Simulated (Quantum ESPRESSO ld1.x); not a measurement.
Species: Am I. Configuration: [Rn] 5f7 7s2.

All-electron calculation, scalar-relativistic Kohn-Sham, PBEsol, spin-unpolarised, spherical densities, point nucleus. Program: ld1.x of Quantum ESPRESSO 7.5.

Energy parts (eV):
| part | energy |
|---|---|
| total | -826767.9 |
| kinetic | 988014.7 |
| electron-nucleus | -2107699.5 |
| Hartree | 306340.0 |
| exchange-correlation | -13423.2 |

Orbitals (lengths in bohr, moments of r in powers of bohr):
orbital  occ.  eigenvalue (eV)   <1/r>
1s          2          -125621   130.6
2s          2         -23778.9   30.78
2p          6         -19505.3   25.16
3s          2         -6064.56   11.30
3p          6         -4888.51   9.736
3d         10         -3923.55   8.999
4s          2         -1573.02   4.941
4p          6         -1189.69   4.303
4d         10         -823.084   3.887
4f         14         -440.734   3.548
5s          2         -353.172   2.254
5p          6         -232.686   1.932
5d         10         -111.118   1.611
5f          7          -2.5552   1.008
6s          2         -50.8946  0.9544
6p          6         -22.8972  0.7403
7s          2          -3.9084  0.3074

The highest occupied level is 5f at -2.555 eV. Summed over all electrons, <r^2> = 95.70 bohr^2, which gives a Langevin (diamagnetic) susceptibility term of -75.8 x 10^-6 cm^3/mol. The density falls to 0.001 e/bohr^3 at r = 5.18 bohr.

Timing: the calculation behind this needed 1.2 s of wall time on one thread (processor not recorded).
